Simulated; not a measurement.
C3H9SeSi, charge -1, singlet, geometry from GFN2-xTB (a state made from the parent by changing its charge) (a gas-phase anion, which may not be bound at this level). Base run: the program with CAM-B3LYP/STO-3G.

The program was given this input:
Input:
```yaml
crystal:
  periodic: [false, false, false]
  atoms:
    - {symbol: C, position_ang: [-0.77180922, 1.32235238, -1.69682525]}
    - {symbol: Si, position_ang: [-0.17134607, -0.17478338, -0.66996547]}
    - {symbol: C, position_ang: [1.29729899, -0.92123172, -1.64069152]}
    - {symbol: C, position_ang: [-1.57418854, -1.47085701, -0.76290977]}
    - {symbol: Se, position_ang: [0.35722148, 0.36438758, 1.39674088]}
    - {symbol: H, position_ang: [-1.02854891, 1.03855189, -2.71440019]}
    - {symbol: H, position_ang: [-1.64817593, 1.76962183, -1.23853508]}
    - {symbol: H, position_ang: [-0.00077427, 2.08494746, -1.74212742]}
    - {symbol: H, position_ang: [1.66046526, -1.81801787, -1.14877354]}
    - {symbol: H, position_ang: [1.01906987, -1.18173069, -2.65884947]}
    - {symbol: H, position_ang: [2.12079845, -0.21552517, -1.68457037]}
    - {symbol: H, position_ang: [-1.82259483, -1.72564766, -1.79018422]}
    - {symbol: H, position_ang: [-2.47090046, -1.09441245, -0.28093915]}
    - {symbol: H, position_ang: [-1.28383199, -2.38157951, -0.24873466]}
basis:
  gaussian:
    orbitals: STO-3G
hamiltonian:
  xc: cam_b3lyp
total_charge: -1
```

Variants of this job, named by their change:

| change | ΔE vs base (eV) |
|---|---|
| base | 0.00 |
| occupation = up:A':27 A'':11 down:A':27 A'':11 | 17.40 |
| occupation = up:A':25 A'':13 down:A':25 A'':13 | 24.68 |
| symmetry_tolerance_ang = 0.01 | 0.00 |
| occupation = up:A':26 A'':12 down:A':26 A'':12 | 0.00 |

A gas-phase anion may not be bound at this level; its values then depend on the basis.
